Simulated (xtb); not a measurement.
Intended: C₂H₉AlOSi (SMILES [CH3][Al]([CH3])[O][SiH3]), singlet, geometry from GFN2-xTB (such geometries of metal compounds can be far from the true shape), xtb 6.7.1 with GFN2-xTB.

The xtb input:
```
$ xtb mol.xyz --gfn 2 --chrg 0 --uhf 0 --json

# file mol.xyz
14

Al    0.16418219    0.80306897    0.52935491
C     1.71992852    1.91197601   -0.04275149
H     2.65378921    1.34370309    0.00714559
H     1.85268461    2.80857798    0.56567260
H     1.61632416    2.23576822   -1.08292934
C    -1.10034460    1.11363958    2.03992938
H    -1.09292977    0.27495355    2.74276804
H    -2.13109745    1.20242795    1.68352884
H    -0.87444355    2.01710462    2.60931924
O    -0.12203492   -0.58596264   -0.38609585
Si   -0.39320375   -1.92451346   -1.27014763
H    -1.59910444   -2.56410911   -0.74057254
H     0.78190080   -2.78542267   -1.12070468
H    -0,57786386   -1.49570395   -2.65807554
```

It wrote (shortened):

```
   ID    Z sym.   atoms
    1   13 Al     1
    2    6 C      2, 6
    3    1 H      3-5, 7-9, 12-14
    4    8 O      10
    5   14 Si     11

           -------------------------------------------------
          |                Calculation Setup                |
           -------------------------------------------------

           -------------------------------------------------
          |                 G F N 2 - x T B                 |
           -------------------------------------------------

          ...................................................
          :                      SETUP                      :
          :.................................................:
          :  # basis functions                  41          :
          :  # atomic orbitals                  39          :
          :  # shells                           21          :
          :  # electrons                        30          :
          :  max. iterations                   250          :
          :  Hamiltonian                  GFN2-xTB          :
          :  restarted?                      false          :
          :  GBSA solvation                  false          :
          :  PC potential                    false          :
          :  electronic temp.          300.0000000     K    :
          :  accuracy                    1.0000000          :
          :  -> integral cutoff          0.2500000E+02      :
          :  -> integral neglect         0.1000000E-07      :
          :  -> SCF convergence          0.1000000E-05 Eh   :
          :  -> wf. convergence          0.1000000E-03 e    :
          :  Broyden damping             0.4000000          :
          :  net charge                          0          :
          :  unpaired electrons                  0          :
          ...................................................

 iter      E             dE          RMSdq      gap      omega  full diag
   1    -15.8909563 -0.158910E+02  0.116E+01    4.39       0.0  T
   2    -15.9818203 -0.908640E-01  0.631E+00    4.18       1.0  T
   3    -15.9821385 -0.318266E-03  0.241E+00    3.85       1.0  T
   4    -15.9915083 -0.936975E-02  0.809E-01    4.13       1.0  T
   5    -15.9914627  0.455421E-04  0.751E-01    4.08       1.0  T
   6    -15.9922408 -0.778058E-03  0.161E-01    4.15       1.0  T
   7    -15.9922611 -0.202846E-04  0.666E-02    4.15       1.0  T
   8    -15.9922610  0.933293E-07  0.359E-02    4.15       1.0  T
[...]
         :: total energy             -15.823342229593 Eh    ::
[...]
    13   1 H        0.918    -0.119     6.275     3.918
    14   1 H        0.904    -0.098     5.510     3.672

 Mol. C6AA /au·bohr⁶  :       2498.483165
 Mol. C8AA /au·bohr⁸  :      94553.536339
 Mol. α(0) /au        :         85.475834

Wiberg/Mayer (AO) data.
largest (>0.10) Wiberg bond orders for each atom

 ---------------------------------------------------------------------------
     #   Z sym  total        # sym  WBO       # sym  WBO       # sym  WBO
 ---------------------------------------------------------------------------
     1  13 Al   3.698 --    10 O    1.214     2 C    1.021     6 C    1.016
     2   6 C    3.934 --     1 Al   1.021     4 H    0.940     3 H    0.925
                             5 H    0.925
     3   1 H    0.997 --     2 C    0.925
     4   1 H    0.995 --     2 C    0.940
     5   1 H    0.997 --     2 C    0.925
     6   6 C    3.931 --     1 Al   1.016     9 H    0.941     8 H    0.926
                             7 H    0.925
     7   1 H    0.997 --     6 C    0.925
     8   1 H    0.997 --     6 C    0.926
     9   1 H    0.996 --     6 C    0.941
    10   8 O    2.413 --     1 Al   1.214    11 Si   1.059
    11  14 Si   3.824 --    10 O    1.059    13 H    0.898    14 H    0.894
                            12 H    0.887
    12   1 H    0.994 --    11 Si   0.887
    13   1 H    0.986 --    11 Si   0.898
    14   1 H    0.990 --    11 Si   0.894
 ---------------------------------------------------------------------------

Topologies differ in total number of bonds
Writing topology from bond orders to xtbtopo.mol

molecular dipole:
                 x           y           z       tot (Debye)
 q only:       -0.154       0.148       0.093
   full:       -0.312       0.383       0.278       1.440
molecular quadrupole (traceless):
                xx          xy          yy          xz          yz          zz
 q only:       -0.588       1.820       0.988       1.316       1.280      -0.400
  q+dip:        1.920       3.807      -1.236      -0.994      -0.318      -0.684
   full:        0.501       1.992       0.041       2.890      -0.332      -0.542

           -------------------------------------------------
          | TOTAL ENERGY              -15.823342229593 Eh   |
          | GRADIENT NORM               0.033204970067 Eh/α |
          | HOMO-LUMO GAP               4.152124492130 eV   |
           -------------------------------------------------

normal termination of xtb
```

Task: Why isn't this the intended calculation, and what should change?

Result: A coordinate of atom 14 has a decimal comma. The run ends without an error, but with the wrong result: -15.82334 Eh against -15.83216 Eh for the correct input (5.53 kcal/mol). Signs: gradient norm 0.033 Eh/bohr in place of 0.000 Eh/bohr. Mend: use a decimal point.
```diff
-H    -0,57786386   -1.49570395   -2.65807554
+H     -0.57786386    -1.49570395    -2.65807554
```
